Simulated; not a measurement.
Isolated molecules relaxed with PBE0-D4/def2-TZVP; ΔE leaves out vibrations. CCSD(T)/CBS is the MP2 limit (def2-TZVPP, def2-QZVPP) plus CCSD(T) − MP2 in def2-TZVPP, frozen cores. This one scheme is used for every species, atoms too. For atomizations the MP2-based limit and the directly extrapolated one differ by several kJ/mol either way, and by 10 to 25 for some Ge, Se and Sn compounds, so smaller differences from it don't rank the levels. DFT in def2-TZVPP. Open shells (•) are unrestricted, without spin–orbit coupling. Spin–orbit coupling would lower the free atoms: a little for C; strongly for Sn. def2 core potentials past Kr. For Sn outer-core shells are correlated without core-valence functions, so the limit isn't a true one: a few kJ/mol of doubt a bond, and 10 to 20 or more in all where bonds break to atoms.

`[CH3][SnH][C]#N`• → 2 C• + 4 H• + N• + Sn•  (atomization)

`[CH3][SnH][C]#N`•:

```xyz
8

C     0.498   -1.235    0.187
Sn    0.660    0.901    0.067
C    -1.339    1.615    0.221
N    -2.409    2.015    0.382
H     0.055   -1.511    1.143
H     1.484   -1.687    0.091
H    -0.147   -1.569   -0.628
H     1.198    1.469   -1.463
```

```tsv
level	ΔE (kcal/mol)
LDA (SPW92)	790.9
revPBE-D4	689.6
r2SCAN0-D4	672.6
ωB97M-V	690.8
PBE0	686.5
BHLYP	658.4
HF/def2-QZVPP	477.2
MP2/def2-QZVPP	692.4
```

(1) What does CCSD(T)/CBS give? (Best estimate.)

Largest T1 diagnostic among the species: 0.016.

Results:

(1) The program gave: +690.0 kcal/mol. The listed levels differ from it by 100.9, -0.4, -17.4, 0.8, -3.5, -31.6, -212.8, 2.4 kcal/mol.

From r2SCAN to r2SCAN0 (25 % exact exchange), in def2-TZVPP and without D4, ΔE moves by −15.4 kcal/mol: exact exchange takes away binding that semilocal exchange gives to molecules. In def2-TZVPP, CCSD(T) changes the Hartree–Fock value by +195.7 kcal/mol (the triples alone add +14.3 kcal/mol) and MP2 changes it by +205.5 kcal/mol; breaking electron pairs costs correlation energy, which Hartree–Fock lacks. Leaving LDA and LC-ωPBE aside and taking each functional with its dispersion term where it has one, the values, not all of them listed here, spread over 45.1 kcal/mol, from BHLYP-D4 to PBE-D4. LDA lies +86.0 kcal/mol from PBE without D4, its usual overbinding.

Wall times of runs on species here (8 atoms): revPBE-D4/def2-TZVPP single point, 1.9 s; LC-wPBE/def2-TZVPP single point, 2.7 s; BHLYP-D4/def2-TZVPP single point, 3.3 s; wB97M-V/def2-TZVPP single point, 8.5 s; MP2/def2-QZVPP single point, 18 s; CCSD(T)/def2-TZVPP single point, 2.3 min. They ran on 4 threads of Intel Xeon at 2.8 GHz. The hosts were shared, so the times are rough. The program was a development build.
